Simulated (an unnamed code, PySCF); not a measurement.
This triplet is an excited state, 0.68 eV above the relaxed singlet at the level B3LYP/cc-pVTZ // PBE0-D3(BJ)/def2-TZVP (unnamed code).

Method: PySCF 2.14.0 with PBE0-D3(BJ)/def2-TZVP.

```python
import json, numpy as np
from pyscf import gto, dft
from fastk import lowrank_exchange
atoms = """
C     -1.612664     0.971028    -0.245550
C     -1.645374    -0.368180    -0.155263
Si    -0.163573    -1.424626     0.075850
Si     1.955005    -0.491464     0.250340
H     -2.518593     1.553857    -0.382576
H     -0.685098     1.532581    -0.186131
H     -2.611645    -0.865113    -0.223221
H      2.294085     0.309162    -0.959220
H      2.922120    -1.610650     0.382385
H      2.065737     0.393408     1.443386
"""
def scf(charge, spin, dm0=None):
    mol = gto.M(atom=atoms, basis='def2-tzvp', ecp={}, charge=charge, spin=spin, verbose=4, max_memory=1680)
    mf = dft.KS(mol, xc='pbe0').density_fit(auxbasis="def2-universal-jkfit")
    mf.disp = 'd3bj'
    mf.grids.level = 3
    mf.conv_tol = 1e-8
    mf.max_cycle = 60
    mf.kernel(dm0)
    if not mf.converged:
        mf = mf.newton().run(mf.mo_coeff, mf.mo_occ).undo_soscf()
    return mf
mf = scf(0, 2)
lowrank_exchange(mf)  # same exchange matrices as the stock routine, built faster for response steps
mo, _, stable, _ = mf.stability(return_status=True)
if not stable:
    mf.kernel(mf.make_rdm1(mo, mf.mo_occ))
e, occ = np.ravel(mf.mo_energy), np.ravel(mf.mo_occ)
ev = 27.211386245988
occupied, empty = np.sort(e[occ > 0]) * ev, np.sort(e[occ == 0]) * ev
print("highest occupied levels (eV):", np.round(occupied[-6:], 3))
print("lowest empty levels (eV):", np.round(empty[:6], 3))
res = dict(converged=bool(mf.converged), energy=mf.e_tot, dispersion=float(mf.get_dispersion()) if mf.do_disp() else 0.0, nlc=bool(mf.do_nlc()), nao=mf.mol.nao, cycles=mf.cycles,
           occupied=occupied[-8:].tolist(), empty=empty[:8].tolist(), dipole=mf.dip_moment().tolist(), s2=float(mf.spin_square()[0]),
           mulliken=mf.mulliken_pop(verbose=3)[1].tolist(), meta_lowdin=mf.mulliken_meta(verbose=3)[1].tolist())
res["spin_pop"] = mf.mulliken_spin_pop(verbose=3)[1].tolist()
json.dump(res, open("result.json", "w"))
```

Output (fastk is a local helper that only speeds up exchange builds; the second block of atomic charges is the meta-Löwdin one):

```
nuclear repulsion = 177.183918471616
number of shells = 72
number of NR pGTOs = 266
number of NR cGTOs = 172
basis = def2-tzvp
ecp = {}

******** <class 'pyscf.df.df_jk.DFUKS'> ********
method = DFUKS
initial guess = minao
damping factor = 0
level_shift factor = 0
DIIS = <class 'pyscf.scf.diis.CDIIS'>
diis_start_cycle = 1
diis_space = 8
diis_damp = 0
SCF conv_tol = 1e-08
SCF conv_tol_grad = None
SCF max_cycles = 60
direct_scf = False
number electrons alpha = 24  beta = 22
XC library pyscf.dft.libxc version 7.1.2
    S. Lehtola, C. Steigemann, M. J. T. Oliveira, and M. A. L. Marques,  SoftwareX 7, 1–5 (2018)
XC functionals = pbe0
    C. Adamo and V. Barone,  J. Chem. Phys. 110, 6158 (1999)
    M. Ernzerhof and G. E. Scuseria,  J. Chem. Phys. 110, 5029 (1999)
radial grids:
    Treutler-Ahlrichs [JCP 102, 346 (1995); DOI:10.1063/1.469408] (M4) radial grids

becke partition: Becke, JCP 88, 2547 (1988); DOI:10.1063/1.454033
grids dens level: 3
symmetrized grids: False
small_rho_cutoff = 0
tot grids = 125448
******** <class 'pyscf.df.df.DF'> ********
auxbasis = def2-universal-jkfit
Calc dispersion correction with DFTD3.
Parameters: xc=pbe0, version=d3bj, atm=False
init E= -658.465273628029
  alpha nocc = 24  HOMO = -0.155606185666038  LUMO = -0.0666486157142785
  beta  nocc = 22  HOMO = -0.329793605297585  LUMO = -0.194757730227298

WARN: HOMO -0.155606185666038 >= LUMO -0.194757730227298

cycle= 1 E= -658.350270214492  delta_E= 0.115  |g|= 0.278  |ddm|= 1.69
  alpha nocc = 24  HOMO = -0.171034116735477  LUMO = 0.0164565570333084
  beta  nocc = 22  HOMO = -0.215803850058499  LUMO = -0.136413428032757
  HOMO = -0.171034116735  LUMO = -0.136413428033  gap/eV = 0.94208
cycle= 2 E= -658.292650775428  delta_E= 0.0576  |g|= 0.414  |ddm|= 0.545
  alpha nocc = 24  HOMO = -0.18744686502756  LUMO = 0.00441976351868158
  beta  nocc = 22  HOMO = -0.299496750297275  LUMO = -0.114622270087107
  HOMO = -0.187446865028  LUMO = -0.114622270087  gap/eV = 1.98166
cycle= 3 E= -658.401169901072  delta_E= -0.109  |g|= 0.0267  |ddm|= 0.346
  alpha nocc = 24  HOMO = -0.193690287165719  LUMO = 0.00405992150303273
  beta  nocc = 22  HOMO = -0.300235978215717  LUMO = -0.112463803142425
  HOMO = -0.193690287166  LUMO = -0.112463803142  gap/eV = 2.21029
cycle= 4 E= -658.402093343778  delta_E= -0.000923  |g|= 0.0193  |ddm|= 0.0591
  alpha nocc = 24  HOMO = -0.193796575139881  LUMO = 0.00404396683217744
  beta  nocc = 22  HOMO = -0.300912597318001  LUMO = -0.108884624207242
  HOMO = -0.19379657514  LUMO = -0.108884624207  gap/eV = 2.31057
cycle= 5 E= -658.402329528798  delta_E= -0.000236  |g|= 0.0106  |ddm|= 0.0206
  alpha nocc = 24  HOMO = -0.194436494867542  LUMO = 0.00365608677857878
  beta  nocc = 22  HOMO = -0.302569165737112  LUMO = -0.108306266979618
  HOMO = -0.194436494868  LUMO = -0.10830626698  gap/eV = 2.34372
cycle= 6 E= -658.402416024999  delta_E= -8.65e-05  |g|= 0.0027  |ddm|= 0.0124
  alpha nocc = 24  HOMO = -0.19484683416913  LUMO = 0.00346913144141331
  beta  nocc = 22  HOMO = -0.302767424877816  LUMO = -0.108140928829446
  HOMO = -0.194846834169  LUMO = -0.108140928829  gap/eV = 2.35939
cycle= 7 E= -658.402428305081  delta_E= -1.23e-05  |g|= 0.00111  |ddm|= 0.006
  alpha nocc = 24  HOMO = -0.194848636021597  LUMO = 0.00352838982068985
  beta  nocc = 22  HOMO = -0.302807934477795  LUMO = -0.108049970243169
  HOMO = -0.194848636022  LUMO = -0.108049970243  gap/eV = 2.36191
cycle= 8 E= -658.402430306133  delta_E= -2e-06  |g|= 0.000479  |ddm|= 0.00191
  alpha nocc = 24  HOMO = -0.194914880651691  LUMO = 0.0035127112488794
  beta  nocc = 22  HOMO = -0.302843253292156  LUMO = -0.108123947808572
  HOMO = -0.194914880652  LUMO = -0.108123947809  gap/eV = 2.36170
cycle= 9 E= -658.402431245661  delta_E= -9.4e-07  |g|= 0.000241  |ddm|= 0.00154
  alpha nocc = 24  HOMO = -0.194924233177783  LUMO = 0.0035383348872743
  beta  nocc = 22  HOMO = -0.302835766058659  LUMO = -0.10812598435027
  HOMO = -0.194924233178  LUMO = -0.10812598435  gap/eV = 2.36190
cycle= 10 E= -658.402431493738  delta_E= -2.48e-07  |g|= 0.000136  |ddm|= 0.000864
  alpha nocc = 24  HOMO = -0.194931965670818  LUMO = 0.00354155708425028
  beta  nocc = 22  HOMO = -0.302837735592264  LUMO = -0.108121628313874
  HOMO = -0.194931965671  LUMO = -0.108121628314  gap/eV = 2.36223
cycle= 11 E= -658.402431553664  delta_E= -5.99e-08  |g|= 4.36e-05  |ddm|= 0.000509
  alpha nocc = 24  HOMO = -0.194935964099901  LUMO = 0.00354861172395526
  beta  nocc = 22  HOMO = -0.30282223819301  LUMO = -0.108131251674312
  HOMO = -0.1949359641  LUMO = -0.108131251674  gap/eV = 2.36208
cycle= 12 E= -658.40243155651  delta_E= -2.85e-09  |g|= 3.85e-05  |ddm|= 0.000113
  alpha nocc = 24  HOMO = -0.194935110191395  LUMO = 0.00353983839024478
  beta  nocc = 22  HOMO = -0.302841087093402  LUMO = -0.108123829930651
  HOMO = -0.194935110191  LUMO = -0.108123829931  gap/eV = 2.36226
Extra cycle  E= -658.402431556015  delta_E= 4.94e-10  |g|= 5.18e-05  |ddm|= 7.42e-05
converged SCF energy = -658.402431556015  <S^2> = 2.0200262  2S+1 = 3.0133212
uhf_internal: lowest eigs of H = [0.18389374 0.26450522 0.27081426]
<class 'pyscf.df.df_jk.DFUKS'> wavefunction is stable in the internal stability analysis
highest occupied levels (eV): [-8.833 -8.678 -8.492 -8.241 -6.749 -5.304]
lowest empty levels (eV): [-2.942 -2.031 -0.433  0.088  0.096  0.48 ]
Calc dispersion correction with DFTD3.
Parameters: xc=pbe0, version=d3bj, atm=False
Dipole moment(X, Y, Z, Debye): -0.40738,  0.37534, -0.06769
 ** Mulliken atomic charges   ( Nelec_alpha | Nelec_beta ) **
charge of  0C =     -0.25129  (     3.28389      2.96740 )
charge of  1C =     -0.22189  (     3.04717      3.17472 )
charge of  2Si =      0.06788  (     7.78751      6.14461 )
charge of  3Si =      0.01790  (     7.05199      6.93011 )
charge of  4H =      0.13326  (     0.43146      0.43529 )
charge of  5H =      0.13057  (     0.42732      0.44211 )
charge of  6H =      0.12917  (     0.43774      0.43309 )
charge of  7H =     -0.00176  (     0.51786      0.48390 )
charge of  8H =     -0.00215  (     0.49752      0.50463 )
charge of  9H =     -0.00170  (     0.51755      0.48415 )
 ** Mulliken pop alpha/beta on meta-lowdin orthogonal AOs **
 ** Mulliken atomic charges   ( Nelec_alpha | Nelec_beta ) **
charge of  0C =     -0.23780  (     3.27033      2.96747 )
charge of  1C =     -0.32858  (     3.10334      3.22524 )
charge of  2Si =      0.16007  (     7.76237      6.07756 )
charge of  3Si =      0.23006  (     6.92090      6.84904 )
charge of  4H =      0.12778  (     0.43592      0.43630 )
charge of  5H =      0.11869  (     0.43692      0.44439 )
charge of  6H =      0.13490  (     0.43351      0.43159 )
charge of  7H =     -0.07157  (     0.55483      0.51674 )
charge of  8H =     -0.06181  (     0.52712      0.53469 )
charge of  9H =     -0.07175  (     0.55477      0.51698 )
 ** Mulliken Spin Density (per atom)  **
spin density of  0 C =      0.31649
spin density of  1 C =     -0.12755
spin density of  2 Si =      1.64290
spin density of  3 Si =      0.12188
spin density of  4 H =     -0.00383
spin density of  5 H =     -0.01480
spin density of  6 H =      0.00465
spin density of  7 H =      0.03397
spin density of  8 H =     -0.00711
spin density of  9 H =      0.03341
```

Cost: around 3 core-minutes (rough).
